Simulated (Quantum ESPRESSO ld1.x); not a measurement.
Values are calculated unless marked as measured or tabulated.
All-electron atom: the mendelevium ion Md26+ in [Xe] 4f14 5d7.

Level of theory: Dirac Kohn-Sham, relativistic LDA (MacDonald-Vosko exchange, VWN5 correlation), spin-unpolarised, spherical densities, point nucleus; open shells fill j = l - 1/2 first (ld1.x of Quantum ESPRESSO 7.5).

Energy parts (eV):
part                    energy
total                  -965607
kinetic                1257432
electron-nucleus      -2513081
Hartree                 301689
exchange-correlation    -11648

Orbitals (lengths in bohr, moments of r in powers of bohr):
| orbital | occ. | eigenvalue (eV) | <r^4> | <1/r> | <r> |
|---|---|---|---|---|---|
| 1s1/2 | 2 | -145701.766 | 1.185e-07 | 147.2 | 0.01184 |
| 2s1/2 | 2 | -28801.666 | 0.00001527 | 38.01 | 0.04879 |
| 2p1/2 | 2 | -27857.458 | 8.493e-06 | 37.75 | 0.03899 |
| 2p3/2 | 4 | -21795.821 | 0.00001904 | 25.32 | 0.05048 |
| 3s1/2 | 2 | -7991.026 | 0.0005408 | 13.64 | 0.1276 |
| 3p1/2 | 2 | -7567.422 | 0.0004511 | 13.49 | 0.1193 |
| 3p3/2 | 4 | -6132.592 | 0.0008089 | 10.18 | 0.1397 |
| 3d3/2 | 4 | -5498.173 | 0.0004974 | 10.09 | 0.1197 |
| 3d5/2 | 6 | -5223.203 | 0.0005836 | 9.497 | 0.1256 |
| 4s1/2 | 2 | -2627.085 | 0.01035 | 5.871 | 0.2743 |
| 4p1/2 | 2 | -2431.952 | 0.01028 | 5.746 | 0.2711 |
| 4p3/2 | 4 | -2036.226 | 0.01712 | 4.607 | 0.3095 |
| 4d3/2 | 4 | -1736.927 | 0.01677 | 4.446 | 0.3020 |
| 4d5/2 | 6 | -1666.339 | 0.01913 | 4.235 | 0.3128 |
| 4f5/2 | 6 | -1271.274 | 0.01683 | 4.015 | 0.2932 |
| 4f7/2 | 8 | -1251.194 | 0.01788 | 3.936 | 0.2982 |
| 5s1/2 | 2 | -1087.642 | 0.1443 | 2.770 | 0.5393 |
| 5p1/2 | 2 | -1004.114 | 0.1595 | 2.670 | 0.5506 |
| 5p3/2 | 4 | -887.643 | 0.2454 | 2.261 | 0.6152 |
| 5d3/2 | 4 | -762.586 | 0.3027 | 2.110 | 0.6430 |
| 5d5/2 | 3 | -742.786 | 0.3354 | 2.037 | 0.6604 |
| 6s1/2 | 0 | -584.751 | 1.285 | 1.533 | 0.9421 |
| 6p1/2 | 0 | -547.077 | 1.469 | 1.477 | 0.9719 |
| 6p3/2 | 0 | -501.119 | 2.052 | 1.312 | 1.058 |

The highest occupied level is 5d5/2 at -742.79 eV. For comparison, the ionisation energy in NIST's Atomic Spectra Database is 760 eV (theoretical). In exact Kohn-Sham theory the highest level is minus the ionisation energy, but local and semilocal functionals leave it too shallow, through self-interaction and a potential that decays too fast; potentials with the right tail come closer. Summed over all electrons, <r^2> = 10.00 bohr^2, which gives a Langevin (diamagnetic) susceptibility term of -7.92 x 10^-6 cm^3/mol.

Beside tabulated values, note that spin-unpolarised runs miss the spin-polarisation part of the exchange energy of open shells.

Run time: the run behind this took 0.82 s of wall time on one thread of Intel Xeon at 2.6 GHz. The host was shared, so the time is rough.
